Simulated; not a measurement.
Reactions of `CC(C)C(C)C`.

Program: an electronic-structure code. Geometries: PBE0-D4/def2-TZVP. ΔE: electronic, gas phase. CBS: MP2 limit from def2 TZ/QZ plus the TZ coupled-cluster correction, frozen cores. This one scheme is used for every species. Functionals use def2-TZVPP. Open shells (•) are unrestricted, without spin–orbit coupling. Elements past krypton have def2 core potentials. For Br, Hf outer-core shells are correlated without core-valence functions, which leaves a few kJ/mol of doubt a bond. Scalar relativity is left out up to krypton. Each species was taken in one conformer, which may not be the lowest.

```json
{"reaction": "`CC(C)C(C)C` + `OB(O)F` → `CC(C)OB(O)F` + `CCC`", "MP2/CBS(def2) (eV)": "0.42", "r2SCAN-D4 (eV)": "0.24", "B2PLYP (eV)": "0.20", "CCSD(T)/CBS(def2) (eV)": "0.33"}
{"reaction": "`CC(C)C(C)C` → `CCC(C)C` + `[CH2]` (triplet)", "MP2/CBS(def2) (eV)": "4.67", "r2SCAN-D4 (eV)": "4.26", "B2PLYP (eV)": "4.37", "CCSD(T)/CBS(def2) (eV)": "4.53"}
{"reaction": "`CC(C)C(C)C` + HCl → `CC(C)C(C)Cl` + CH₄", "MP2/CBS(def2) (eV)": "-0.05", "r2SCAN-D4 (eV)": "-0.08", "B2PLYP (eV)": "-0.07", "CCSD(T)/CBS(def2) (eV)": "-0.02"}
{"reaction": "`CC(C)C(C)C` + `[NH2][Hf]([F])([Cl])[Cl]` → `CC(C)[NH][Hf]([F])([Cl])[Cl]` + `CCC`", "MP2/CBS(def2) (eV)": "0.21", "r2SCAN-D4 (eV)": "0.16", "B2PLYP (eV)": "0.13", "CCSD(T)/CBS(def2) (eV)": "0.19"}
{"reaction": "`CC(C)C(C)C` + H₂S → `CC(C)C(C)S` + CH₄", "MP2/CBS(def2) (eV)": "-0.08", "r2SCAN-D4 (eV)": "-0.06", "B2PLYP (eV)": "-0.03", "CCSD(T)/CBS(def2) (eV)": "-0.03"}
{"reaction": "`CC(C)C(C)C` + `[OH][Al]([OH])[Br]` → `C[O][Al]([OH])[Br]` + `CCC(C)C`", "MP2/CBS(def2) (eV)": "0.72", "r2SCAN-D4 (eV)": "0.58", "B2PLYP (eV)": "0.53", "CCSD(T)/CBS(def2) (eV)": "0.64"}
{"reaction": "`CC(C)C(C)C` + `CNB(F)S` → `CN(C)B(F)S` + `CCC(C)C`", "MP2/CBS(def2) (eV)": "0.25", "r2SCAN-D4 (eV)": "0.21", "B2PLYP (eV)": "0.19", "CCSD(T)/CBS(def2) (eV)": "0.24"}
{"reaction": "`CC(C)C(C)C` + `C=CN[SiH2]Cl` → `C=CN(C)[SiH2]Cl` + `CCC(C)C`", "MP2/CBS(def2) (eV)": "0.23", "r2SCAN-D4 (eV)": "0.21", "B2PLYP (eV)": "0.20", "CCSD(T)/CBS(def2) (eV)": "0.23"}
{"reaction": "`CC(C)C(C)C` + `BO` → `BOC(C)C` + `CCC`", "MP2/CBS(def2) (eV)": "0.36", "r2SCAN-D4 (eV)": "0.18", "B2PLYP (eV)": "0.14", "CCSD(T)/CBS(def2) (eV)": "0.28"}
{"reaction": "`CC(C)C(C)C` → 2 `C[CH]C`•", "MP2/CBS(def2) (eV)": "4.23", "r2SCAN-D4 (eV)": "3.38", "B2PLYP (eV)": "3.57", "CCSD(T)/CBS(def2) (eV)": "3.95"}
```

Largest T1 diagnostic: 0.014, for `[NH2][Hf]([F])([Cl])[Cl]`.

Wall times of runs on species here (2 to 20 atoms): PBE0-D4/def2-TZVPP single point (22 runs), 0.2 to 21 s each on 2 to 4 threads, plus one NVIDIA H100 GPU for 7 of the runs; r2SCAN-D4/def2-TZVPP single point (22 runs), 0.45 to 22 s each on 2 to 4 threads, plus one NVIDIA H100 GPU for 7 of the runs; CCSD(T)/def2-TZVPP single point (22 runs), 0.25 s to 6.4 min each on 2 to 4 threads, plus one NVIDIA H100 GPU for 8 of the runs; PBE0-D4/def2-TZVP vibrational analysis (15 runs), 1.5 s to 2.8 min each on 2 to 4 threads, plus one NVIDIA H100 GPU for 2 of the runs. They ran on various AMD EPYC and Intel Xeon processors (where recorded). Some hosts and some GPUs were shared with other jobs. The program was a development build.
